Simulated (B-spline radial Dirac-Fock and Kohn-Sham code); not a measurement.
# Electron momentum distribution of Lr⁴¹⁺: Compton profiles

System: the Lr⁴¹⁺ ion in the configuration [Kr] 4d10 4f14 5s2.

These are calculated numbers from a radial finite-basis atomic code; the model is the impulse approximation on Dirac-Fock densities. pz is in atomic units of momentum; subshell profiles are per electron, for a selection of subshells; open shells are spread over both j values by their weights.

```csv
pz,J total,J 3s1/2,J 3p1/2,J 4d5/2,J 5s1/2
0,2.514,0.0490,0.0283,0.0492,0.157
0.3,2.509,0.0489,0.0283,0.0492,0.154
0.44,2.503,0.0489,0.0283,0.0492,0.152
0.63,2.492,0.0487,0.0283,0.0492,0.147
0.92,2.468,0.0485,0.0283,0.0492,0.138
1.3,2.426,0.0480,0.0283,0.0492,0.121
1.9,2.345,0.0469,0.0283,0.0492,0.0911
2.8,2.219,0.0446,0.0283,0.0490,0.0515
4,2.072,0.0406,0.0281,0.0481,0.0266
5.8,1.847,0.0331,0.0275,0.0431,0.0232
8.4,1.413,0.0218,0.0254,0.0282,0.0112
12,0.8945,0.0103,0.0200,0.00939,0.00362
18,0.4469,0.00400,0.00967,0.00236,0.00182
25,0.2281,0.00366,0.00289,0.00206,0.000377
37,0.09151,0.00173,0.00100,0.000673,0.000253
53,0.03556,0.000274,0.000852,0.000101,4.07e-05
77,0.01295,0.000112,0.000358,7.78e-06,1.05e-05
110,0.005000,8.60e-05,9.82e-05,< 1e-6,8.41e-06
```

J(0) = 2.514. The 5s1/2 subshell gives the largest part, 12 %.

Mean momentum ⟨p⟩ by subshell (a.u.): 1s1/2 142, 2s1/2 50.1, 2p1/2 64.2, 2p3/2 47.3, 3s1/2 24.2, 3p1/2 28.7, 3p3/2 23.7, 3d3/2 28.4, 3d5/2 27.1, 4s1/2 13.2, 4p1/2 14.9, 4p3/2 12.9, 4d3/2 14.7, 4d5/2 14.1, 4f5/2 15.8, 4f7/2 15.5, 5s1/2 8.03.
